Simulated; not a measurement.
Ionisation of the nobelium ion No2+, [Rn] 5f14, to [Rn] 5f13 as the strength of local exchange is varied. All-electron calculation, Dirac Kohn-Sham, Slater X-alpha exchange (alpha = 2/3 is LDA exchange), no correlation, spin-unpolarised, spherical densities, finite nucleus; Fermi nuclear charge, rms radius 5.9 fm (estimated from 0.836 A^(1/3) + 0.57 fm). Program: a radial shooting solver on a logarithmic mesh with Libxc functionals.

| alpha | E(No2+) (hartree) | exchange (hartree) | IE (eV) | -e of the level emptied (eV) | <r> of it (bohr) |
|---|---|---|---|---|---|
| 0.636 | -36704.7690 | -528.0940 | 26.168 | 17.660 (5f7/2) | 1.084 |
| 0.667 | -36730.5192 | -554.2524 | 26.946 | 18.349 (5f7/2) | 1.077 |
| 0.713 | -36768.7649 | -593.1391 | 28.123 | 19.398 (5f7/2) | 1.067 |
| 0.728 | -36781.2455 | -605.8378 | 28.512 | 19.746 (5f7/2) | 1.064 |
| 0.815 | -36853.7228 | -679.6682 | 30.827 | 21.828 (5f7/2) | 1.047 |
| 0.902 | -36926.3525 | -753.8011 | 33.232 | 24.011 (5f7/2) | 1.030 |

NIST Atomic Spectra Database: 25.8 +/- 0.4 eV (semi-empirical). The central value is not met in this range of alpha. Spin polarisation and multiplet splitting are left out, so open shells lie too high by an amount that depends on their filling. Sharing an open shell by 2j + 1 raises it above the true ground level by a part of the spin-orbit splitting, which enters the differences from NIST.

Beside tabulated values, note that spin-unpolarised runs miss the spin-polarisation part of the exchange energy of open shells.

Run times: 12 timed runs behind this needed 0.2 to 0.21 s of wall time each (median 0.2 s), on one thread (processor not recorded).
